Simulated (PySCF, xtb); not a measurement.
C2H10O2Si2, SMILES CO[Si@@](C)(O)[SiH3].

xtb 6.7.1 with GFN2-xTB at its own geometry gives an orbital gap of 4.51 eV and a dipole moment of 2.11 D.

Geometry optimised at TPSSh-D3(BJ)/def2-SVP. The structure was generated by enumeration; whether it is a known compound was not checked. Other conformers were not sampled.

**Question.** What does PBE/def2-TZVP in PySCF give? (The exact figures need the calculation; the answer reports its results.)

**Answer.** gap 5.52 eV (levels -6.13 and -0.61 eV), dipole 2.20 D.
